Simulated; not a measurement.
Level of theory: frozen-core CCSD(T)/def2-TZVPP // B3LYP-D3(BJ)/def2-TZVP run with an electronic-structure code. The geometry is that of the parent before the electron was removed.

Input:
```yaml
crystal:
  periodic: [false, false, false]
  atoms:
    - { symbol: O, position_ang: [1.782594, 0.469209, 0.317512] }
    - { symbol: In, position_ang: [-0.179184, 0.590445, 0.01345] }
    - { symbol: O, position_ang: [-0.833022, -1.285313, -0.224188] }
    - { symbol: H, position_ang: [2.079055, -0.447971, 0.299456] }
    - { symbol: H, position_ang: [-1.069659, 2.03491, -0.025752] }
    - { symbol: H, position_ang: [-1.779782, -1.361281, -0.380477] }
basis:
  gaussian: { orbitals: def2-TZVPP }
correlation:
  method: ccsd_t
total_charge: 1
magnetization:
  spin_polarized: true
  initial_magnetization: 1
```

Output:

```
WARN dft: RAYON_NUM_THREADS=2 ignored (pool sized by the plan → 2); use --threads N
Functional definition: HF
1125 factors; integrals over basis functions are off by at most 6.2e-4 eV
mean field evaluation 1: about -9245.6230 eV, gradient 6.4e1 eV
mean field evaluation 2: about -9245.6257 eV, gradient 6.4e1 eV
mean field evaluation 4: about -9260.3834 eV, gradient 1.4e1 eV
mean field evaluation 8: about -9261.8641 eV, gradient 2.2e0 eV
mean field evaluation 16: about -9263.0756 eV, gradient 8.1e-2 eV
mean field evaluation 32: about -9260.3821 eV, gradient 1.4e1 eV
mean field evaluation 64: about -9263.4841 eV, gradient 2.9e0 eV
mean field evaluation 96: about -9262.7779 eV, gradient 4.4e0 eV
mean field evaluation 128: about -9256.1694 eV, gradient 9.5e0 eV
mean field evaluation 160: about -9263.4473 eV, gradient 3.1e0 eV
mean field evaluation 192: about -9263.0498 eV, gradient 6.9e-1 eV
mean field evaluation 224: about -9263.0753 eV, gradient 1.4e-3 eV
mean field evaluation 256: about -9259.5731 eV, gradient 2.3e-3 eV
mean field evaluation 288: about -9259.3999 eV, gradient 1.1e-3 eV
mean field evaluation 320: about -9262.6151 eV, gradient 1.4e-3 eV
mean field evaluation 352: about -9262.7521 eV, gradient 1.5e0 eV
mean field evaluation 384: about -9256.7047 eV, gradient 4.7e0 eV
mean field evaluation 416: about -9258.1968 eV, gradient 2.1e0 eV
mean field evaluation 448: about -9258.3538 eV, gradient 2.1e1 eV
mean field evaluation 480: about -9253.0975 eV, gradient 3.1e0 eV
mean field evaluation 512: about -9253.2551 eV, gradient 1.3e0 eV
mean field evaluation 544: about -9256.3689 eV, gradient 4.0e0 eV
mean field evaluation 576: about -9252.6443 eV, gradient 3.3e0 eV
mean field evaluation 608: about -9252.5034 eV, gradient 3.1e-1 eV
mean field evaluation 640: about -9263.6387 eV, gradient 1.1e-2 eV
mean field evaluation 672: about -9263.5152 eV, gradient 3.7e-1 eV
mean field evaluation 704: about -9258.9990 eV, gradient 5.2e0 eV
mean field evaluation 736: about -9261.1329 eV, gradient 4.4e0 eV
mean field evaluation 768: about -9258.6231 eV, gradient 5.9e0 eV
mean field evaluation 800: about -9258.6524 eV, gradient 1.3e-1 eV
mean field evaluation 832: about -9257.7884 eV, gradient 1.3e-2 eV
mean field evaluation 864: about -9261.6652 eV, gradient 7.2e-4 eV
mean field -9263.63868632 eV, -340.4324426023 hartree, gradient 2.6e-6 eV, S^2 0.756972; 17 other end points of the search recorded, 0 dependent functions left out
determinant -9263.63868632 eV, -340.4324426023 hartree, with singles and doubles -9283.42102540 eV, -341.1594301548 hartree
determinant -9263.51673231 eV, -340.4279608752 hartree, with singles and doubles -9283.36455297 eV, -341.1573548313 hartree
determinant -9263.07555153 eV, -340.4117477805 hartree, with singles and doubles -9283.07751581 eV, -341.1468064102 hartree
determinant -9263.07526320 eV, -340.4117371845 hartree, with singles and doubles -9282.93791972 eV, -341.1416763482 hartree
determinant -9262.61510129 eV, -340.3948265463 hartree, with singles and doubles -9283.33237398 eV, -341.1561722749 hartree
determinant -9261.66519700 eV, -340.3599182075 hartree, with singles and doubles -9282.68246747 eV, -341.1322886515 hartree
determinant -9263.63868632 eV, -340.4324426023 hartree, with singles and doubles -9283.34383171 eV, -341.1565933390 hartree
determinant -9263.51673231 eV, -340.4279608752 hartree, with singles and doubles -9283.28632207 eV, -341.1544798985 hartree
determinant -9263.07555153 eV, -340.4117477805 hartree, with singles and doubles -9283.00571467 eV, -341.1441677669 hartree
determinant -9263.07526320 eV, -340.4117371845 hartree, with singles and doubles -9282.86023959 eV, -341.1388216563 hartree
determinant -9262.61510129 eV, -340.3948265463 hartree, with singles and doubles -9283.25297094 eV, -341.1532542672 hartree
determinant -9263.63868632 eV, -340.4324426023 hartree, with singles and doubles -9283.36467638 eV, -341.1573593665 hartree
determinant -9263.51673231 eV, -340.4279608752 hartree, with singles and doubles -9283.31031239 eV, -341.1553615268 hartree
determinant -9263.07555153 eV, -340.4117477805 hartree, with singles and doubles -9283.03713582 eV, -341.1453224730 hartree
determinant -9263.07526320 eV, -340.4117371845 hartree, with singles and doubles -9282.88753239 eV, -341.1398246483 hartree
determinant -9262.61510129 eV, -340.3948265463 hartree, with singles and doubles -9283.26407344 eV, -341.1536622767 hartree
6 core orbitals not correlated
reference -9263.63868632 eV, -340.4324426023 hartree; 14, 13 occupied and 134, 135 virtual orbitals, 1125 factors
second order -19.32460056 eV of doubles, -0.00000000 eV of singles
cycle   1  -19.72599030 eV  change   -2.4e-7 eV  update   2.9e-6
perturbative correction -0.64291184 eV, -0.0236265744 hartree
Total energy: -9284.00758846 eV, -341.1809859496 hartree
```

Cost: 1742 CPU seconds on shared cores, so only a rough figure.
